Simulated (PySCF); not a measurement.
Isomers of [C8H9]+ (charge +1). Computed with PySCF, PBE0-D3(BJ)/def2-SVP geometry optimisation, gas phase. One conformer each; no zero-point energy, no entropy. No frequencies were run at this level. Point groups hold within 0.08 Å.

Task: Rank from lowest to highest electronic energy at this level (kJ/mol).
A. `Cc1ccccc[cH+]1`
B. `[CH3:1][CH+:2][c:3]1[cH:4][cH:5][cH:6][cH:7][cH:8]1` (charge +1) with C1–C2–C3–C4 0°
C. `[CH2+]c1ccccc1C`

Result: A (0.0), B (11.7), C (40.4).

Neighbours under 21 kJ/mol apart (Cc1ccccc[cH+]1 and C[CH+]c1ccccc1) can change places with a better method, another conformer or zero-point energy.

```
         SMILES      E (Eh)  E rel (kJ/mol)  dipole about centre of mass (D)  point group     A, B, C (MHz)
 Cc1ccccc[cH+]1  -309.40754             0.0                             0.55           Cs  3719, 1888, 1262
 C[CH+]c1ccccc1  -309.40310            11.7                             2.20           Cs  4923, 1503, 1160
[CH2+]c1ccccc1C  -309.39215            40.4                             1.62           Cs  3205, 2253, 1334
```

Task: As an exercise, what shares would exp(−E/RT) give at 1000 K from these electronic energies alone (no entropy, no degeneracies)?

Result: RT = 8.314 kJ/mol: Cc1ccccc[cH+]1 79.8 %, C[CH+]c1ccccc1 19.6 %, [CH2+]c1ccccc1C 0.6 %.

Cost: 3 timed runs behind this (PBE0-D3(BJ)/def2-SVP geometry optimisation; inputs of 17 atoms) took 46 s to 1.8 min of wall time each, on one thread of Intel Xeon Platinum 8488C (where recorded). Some hosts were shared with other jobs.
